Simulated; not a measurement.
Lr LXXI, configuration [Ar] 3d8 4s2 4p3 4d2 (not the ground configuration). Calculated with a radial shooting solver on a logarithmic mesh with Libxc functionals: scalar-relativistic Kohn-Sham, r2SCAN, spin-unpolarised, spherical densities, finite nucleus; meta-GGA in the generalised Kohn-Sham scheme; Fermi nuclear charge, rms radius 5.95 fm (estimated from 0.836 A^(1/3) + 0.57 fm).

Normalised radial functions P(r) = r R(r), r in bohr:

```
   r/bohr * 4p, o 5s (the largest magnitude, 2.1, reaches the edge; | marks zero, & curves that meet)
 0.001703                             |*   o
 0.002461                             |*    o
 0.003585                             | *   o
 0.005221                             |  *  o
 0.007543                             |    &
  0.01099                             |o      *
    0.016                         o   |           *
  0.02312                     o       |             *
  0.03367                    o        |           *
  0.04904                           o | *
  0.07085                *            |         o
   0.1032          *                  |          o
   0.1503                     o       |*
   0.2172              o              |                          *
   0.3163                             |            o           *
   0.4606                             |      *                o
   0.6656                             *      o
   0.9694                             &
```

4p: eigenvalue -5415.5 eV, 2 radial nodes at r = 0.0514, 0.148 bohr, <r> = 0.255 bohr, 90 % of the charge inside 0.364 bohr. 5s (empty): eigenvalue -3549.4 eV, 4 radial nodes at r = 0.0123, 0.0517, 0.131, 0.274 bohr, <r> = 0.404 bohr, 90 % of the charge inside 0.561 bohr.

Cost: the calculation behind this took 0.11 s of wall time on one thread (processor not recorded).
